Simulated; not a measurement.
Species: Cd21+. Configuration: [Ar] 3d9 (the NIST ground configuration). Calculated with a radial shooting solver on a logarithmic mesh with Libxc functionals: scalar-relativistic Kohn-Sham, LDA (Slater exchange, Perdew-Wang correlation), spin-polarised, spherical densities, finite nucleus; open shells are filled with parallel spins first (spin-orbit coupling, left out, can overturn this in heavy ions); Fermi nuclear charge, rms radius 4.6087 fm.

Normalised radial functions P(r) = r R(r), r in bohr:

r,3s up,3p up,3p down
0.002541,0.2546,0.0107,0.0107
0.003179,0.3038,0.0160,0.0160
0.003977,0.3592,0.0238,0.0238
0.004936,0.4178,0.0348,0.0348
0.006176,0.4817,0.0515,0.0515
0.007726,0.5448,0.0758,0.0758
0.009666,0.6008,0.1108,0.1107
0.01209,0.6400,0.1604,0.1602
0.01501,0.6494,0.2262,0.2259
0.01878,0.6137,0.3176,0.3172
0.02349,0.5133,0.4359,0.4354
0.02939,0.3320,0.5811,0.5804
0.03648,0.0741,0.7394,0.7385
0.04563,-0.2665,0.9033,0.9022
0.05709,-0.6367,1.0303,1.0290
0.07142,-0.9511,1.0647,1.0633
0.08936,-1.0902,0.9396,0.9382
0.1109,-0.9459,0.6149,0.6138
0.1387,-0.4489,0.0571,0.0565
0.1736,0.3346,-0.6516,-0.6514
0.2172,1.1814,-1.3399,-1.3388
0.2695,1.7677,-1.7790,-1.7777
0.3372,1.9101,-1.8466,-1.8460
0.4218,1.5751,-1.5244,-1.5250
0.5278,0.9941,-0.9914,-0.9929
0.6603,0.4657,-0.4908,-0.4924
0.8195,0.1606,-0.1829,-0.1838
1.025,0.0351,-0.0444,-0.0447

3s up: eigenvalue -1334.2 eV, 2 radial nodes at r = 0.0384, 0.159 bohr, <r> = 0.351 bohr, 90 % of the charge inside 0.514 bohr. 3p up: eigenvalue -1202.9 eV, 1 radial node at r = 0.141 bohr, <r> = 0.347 bohr, 90 % of the charge inside 0.519 bohr. 3p down: eigenvalue -1200.3 eV, 1 radial node at r = 0.141 bohr, <r> = 0.347 bohr, 90 % of the charge inside 0.519 bohr.

The run behind this took 0.16 s of wall time on one thread (processor not recorded).
